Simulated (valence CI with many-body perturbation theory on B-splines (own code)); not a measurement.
# Missing levels of Lr⁹⁸⁺

Level of theory: valence CI with perturbative core correlation (CI+MBPT): three valence electrons over a frozen Dirac-Fock core [He], a basis of 11 s, 11 p, 10 d, 8 f, 5 g, 2 h functions for each j, with the one-electron correlation potential Σ1 (screened to all orders), the two-electron term Σ2, the three-electron term Σ3, Breit, model QED; selected single and double excitations, second order for the rest, scaled by the run's own slope (own B-spline code, finite nucleus).

The last digits are not significant, and no measured levels were compared; by estimate large intervals hold to a few tenths of a per cent, small ones and those within an open d or f shell to about a per cent.

| Level | E (× 10³ cm⁻¹) |
| --- | --- |
| (2s^2 2p1/2) J=1/2 | 0.00 |
| (2s 2p1/2^2) J=1/2 | 3965.2 |
| (2s^2 2p3/2) J=3/2 | 58443 |
| (2s 2p1/2 2p3/2) J=3/2 [a] | ? |
| (2s 2p1/2 2p3/2) J=5/2 | 61515 |
| (2s 2p1/2 2p3/2) J=3/2 [b] | ? |
| (2s 2p1/2 2p3/2) J=1/2 | ? |
| (2p1/2^2 2p3/2) J=3/2 | 66566 |
| (2s 2p3/2^2) J=5/2 | 119820 |
| (2s 2p3/2^2) J=1/2 | 121260 |
| (2s 2p3/2^2) J=3/2 | 121280 |
| (2p1/2 2p3/2^2) J=3/2 | 124310 |
| (2p1/2 2p3/2^2) J=5/2 | ? |
| (2p1/2 2p3/2^2) J=1/2 | ? |
| (2p3/2^3) J=3/2 | 183430 |
| (2s^2 3s) J=1/2 | ? |
| (2s^2 3p1/2) J=1/2 | 197520 |
| (2s 2p1/2 3s) J=1/2 [a] | 198900 |
| (2s 2p1/2 3s) J=3/2 | 199160 |
| (2s 2p1/2 3s) J=1/2 [b] | 199670 |

Levels are named by their leading jj configuration (3d3/2^4 stands for four electrons in 3d with j = 3/2), which in mixed levels can hold well under half, so a name can repeat and another be missing. Letters in brackets count levels of one name in rising energy.

Question: The levels stand in rising order. What does the calculation give for the missing energies?

Answer: (2s 2p1/2 2p3/2) J=3/2 [a] 61190; (2s 2p1/2 2p3/2) J=3/2 [b] 62556; (2s 2p1/2 2p3/2) J=1/2 62584; (2p1/2 2p3/2^2) J=5/2 124440; (2p1/2 2p3/2^2) J=1/2 125250; (2s^2 3s) J=1/2 196310.

Timing: the run behind this took 91 s on one thread of Arm Neoverse V1. The host was shared, so the time is rough.
